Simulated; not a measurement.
All-electron atom: Md2+ in [Rn] 5f12 7d1 (not the ground configuration). Method: Dirac Kohn-Sham, BLYP, spin-unpolarised, spherical densities, point nucleus; open shells fill j = l - 1/2 first; computed with a radial shooting solver on a logarithmic mesh with Libxc functionals.

Unscreened Slater integrals over Kohn-Sham orbitals (eV). Large and small components are both included. Empty in this configuration: 7d5/2.

| integral | value |
|---|---|
| F0(7d3/2,7d3/2) | 4.2214 |
| F2(7d3/2,7d3/2) | 2.3419 |
| F0(7d3/2,5f7/2) | 5.6468 |
| F2(7d3/2,5f7/2) | 0.71934 |
| G3(7d3/2,5f7/2) | 0.22912 |
| G5(7d3/2,5f7/2) | 0.18100 |
| F0(7d3/2,5f5/2) | 5.6555 |
| F2(7d3/2,5f5/2) | 0.69750 |
| G1(7d3/2,5f5/2) | 0.25109 |
| G3(7d3/2,5f5/2) | 0.21739 |
| F0(7d3/2,6p3/2) | 5.4967 |
| F2(7d3/2,6p3/2) | 1.0774 |
| G1(7d3/2,6p3/2) | 0.69417 |
| G3(7d3/2,6p3/2) | 0.47810 |
| F0(7d3/2,7d5/2) | 4.1748 |
| F2(7d3/2,7d5/2) | 2.3081 |
| G2(7d3/2,7d5/2) | 2.3016 |
| G4(7d3/2,7d5/2) | 1.5989 |
| F0(5f7/2,5f7/2) | 23.505 |
| F2(5f7/2,5f7/2) | 11.604 |
| F4(5f7/2,5f7/2) | 7.5661 |
| F6(5f7/2,5f7/2) | 5.5534 |
| F0(5f7/2,5f5/2) | 23.861 |
| F2(5f7/2,5f5/2) | 11.790 |
| F4(5f7/2,5f5/2) | 7.6935 |
| G2(5f7/2,5f5/2) | 11.769 |
| G4(5f7/2,5f5/2) | 7.6822 |
| G6(5f7/2,5f5/2) | 5.6416 |
| F0(5f7/2,6p3/2) | 17.577 |
| F2(5f7/2,6p3/2) | 7.3623 |
| G2(5f7/2,6p3/2) | 4.4597 |
| G4(5f7/2,6p3/2) | 3.3301 |
| F0(5f7/2,7d5/2) | 5.5570 |
| F2(5f7/2,7d5/2) | 0.70343 |
| F4(5f7/2,7d5/2) | 0.30956 |
| G1(5f7/2,7d5/2) | 0.25349 |
| G3(5f7/2,7d5/2) | 0.22027 |
| G5(5f7/2,7d5/2) | 0.17456 |
| F0(5f5/2,5f5/2) | 24.232 |
| F2(5f5/2,5f5/2) | 11.996 |
| F4(5f5/2,5f5/2) | 7.8368 |
| F0(5f5/2,6p3/2) | 17.708 |
| F2(5f5/2,6p3/2) | 7.2697 |
| G2(5f5/2,6p3/2) | 4.2260 |
| G4(5f5/2,6p3/2) | 3.1829 |
| F0(5f5/2,7d5/2) | 5.5655 |
| F2(5f5/2,7d5/2) | 0.68175 |
| F4(5f5/2,7d5/2) | 0.29779 |
| G1(5f5/2,7d5/2) | 0.23695 |
| G3(5f5/2,7d5/2) | 0.20805 |
| G5(5f5/2,7d5/2) | 0.16549 |
| F0(6p3/2,6p3/2) | 15.248 |
| F2(6p3/2,6p3/2) | 8.3415 |
| F0(6p3/2,7d5/2) | 5.4131 |
| F2(6p3/2,7d5/2) | 1.0654 |
| G1(6p3/2,7d5/2) | 0.72433 |
| G3(6p3/2,7d5/2) | 0.49288 |
| F0(7d5/2,7d5/2) | 4.1308 |
| F2(7d5/2,7d5/2) | 2.2806 |
| F4(7d5/2,7d5/2) | 1.5838 |

The calculation behind this took 0.38 s of wall time on one thread (processor not recorded).
